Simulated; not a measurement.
Program: an electronic-structure code.

The input (input.yaml):

```yaml
accuracy: low
crystal:
  lattice:
    - [6.62, 0.0, 0.0]
    - [0.0, 6.62, 0.0]
    - [0.0, 0.0, 6.62]
  atoms:
    - { symbol: Ta, position: [0.01425122, -0.00060419, 0.00054] }
    - { symbol: Ta, position: [0.50163279, -0.0044128, 0.00248669] }
    - { symbol: Ta, position: [-0.00392176, 0.49873165, 0.00230807] }
    - { symbol: Ta, position: [-0.00386754, 0.00327499, 0.5049727] }
    - { symbol: Ta, position: [0.24705657, 0.24123979, 0.24515432] }
    - { symbol: Ta, position: [0.49612938, 0.51302992, -0.00119186] }
    - { symbol: Ta, position: [0.50192698, 0.00931149, 0.50826755] }
    - { symbol: Ta, position: [0.74458552, 0.25578233, 0.24866279] }
    - { symbol: Ta, position: [0.00780223, 0.51565725, 0.50329793] }
    - { symbol: Ta, position: [0.24873107, 0.74213813, 0.2434611] }
    - { symbol: Ta, position: [0.23783908, 0.24091424, 0.74866645] }
    - { symbol: Ta, position: [0.49876505, 0.50016464, 0.49771112] }
    - { symbol: Ta, position: [0.75035374, 0.73535122, 0.25560994] }
    - { symbol: Ta, position: [0.7544726, 0.25316083, 0.73754182] }
    - { symbol: Ta, position: [0.25818027, 0.7404969, 0.74913396] }
    - { symbol: Ta, position: [0.74530114, 0.74722156, 0.74786102] }
    - { symbol: H, position: [0.76692084, 0.12075234, -0.03351936] }
basis:
  ecutwfc: 420.0
kpoints:
  mp_grid: { grid: [2, 2, 2] }
hamiltonian:
  xc: pbe
scf:
  occupations: { method: fermi_dirac, width: 0.05 }
  lower_state_search: "off"
  max_iter: 92
md:
  timestep: 0.5
  n_steps: 25
  ensemble: nvt_langevin
  temperature: 840.0
  initial_velocities: maxwell_boltzmann
  seed: 498970
  temperature_schedule: [{ n_steps: 500, end_temperature: 100.0 }]
```

Command:

```bash
$ dft run input.yaml --threads 2 --pin off --max-ram 5120MiB --backend cpu --events-out ev --progress --plain --runs-dir out
```

Task: What does the program answer?

Result: The program refused the input.

```
Error: invalid value for `md.temperature_schedule`: takes 500 steps (the sum of its n_steps), more than the run's md.n_steps: 25 — raise that, or shorten the schedule
```

The PBE dynamics run behind this (17 atoms in its input) lasted 0.07 s of wall time on 2 threads of AMD EPYC 7B13 (Zen 3), with a peak memory of 0.12 GiB. The host was shared, and the program was a development build.
